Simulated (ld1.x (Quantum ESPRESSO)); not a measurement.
## nobelium: ultrasoft pseudisation with BLYP, scalar-relativistic reference atom.

ld1.x (Quantum ESPRESSO) 7.5 input, shortened:

```
&input
   title='No', zed=102., rel=1, dft='BLYP', iswitch=3,
   config='[Rn] 5f13.5 6d0.5 7s2 7p0'
 /
 &inputp
   pseudotype=3, tm=.true., lloc=-1, rcloc=2.35,
   nlcc=.false.
 /
8
6S  1  0   2.00   0.00  1.85  2.40  0.0
7S  2  0   2.00   0.00  1.85  2.40  0.0
6P  2  1   6.00   0.00  2.50  3.25  0.0
7P  3  1   0.00   0.00  2.50  3.25  0.0
6D  3  2   0.50   0.00  3.00  3.90  0.0
6D  3  2   0.00   0.30  3.00  3.90  0.0
5F  4  3  13.50   0.00  1.15  1.60  0.0
5F  4  3   0.00   4.35  1.15  1.60  0.0
 &test
   configts(1)='5f13.5 6s2 6p6 6d0.5 7s2 7p0'
 /
```

All-electron outer shells of the reference configuration (BLYP, scalar-relativistic, ld1.x):

| shell | level (eV) | outermost node (bohr) | outermost maximum (bohr) |
| --- | --- | --- | --- |
| 5p | -305.41 | 0.35 | 0.59 |
| 5d | -149.44 | 0.36 | 0.65 |
| 6s | -66.31 | 0.64 | 1.09 |
| 6p | -27.40 | 0.73 | 1.35 |
| 5f | -8.28 | 0.36 | 0.78 |
| 7s | -4.63 | 1.44 | 3.00 |
| 7p | -0.93 | 1.92 | 4.89 |
| 6d | -0.80 | 0.88 | 2.28 |

(1) Does the generator finish with these settings?

Answers

(1) No. ld1.x (Quantum ESPRESSO) 7.5 stopped with "run_pseudo: Errors in PS-KS equation": the pseudo-atom solver did not find the valence states with the expected number of nodes, which is the usual sign of a ghost state. Before that it printed "Warning: n=1, l=0 expected 0 nodes, found 1".

Run time: the run behind this lasted 2.8 s of wall time on one thread (processor not recorded).
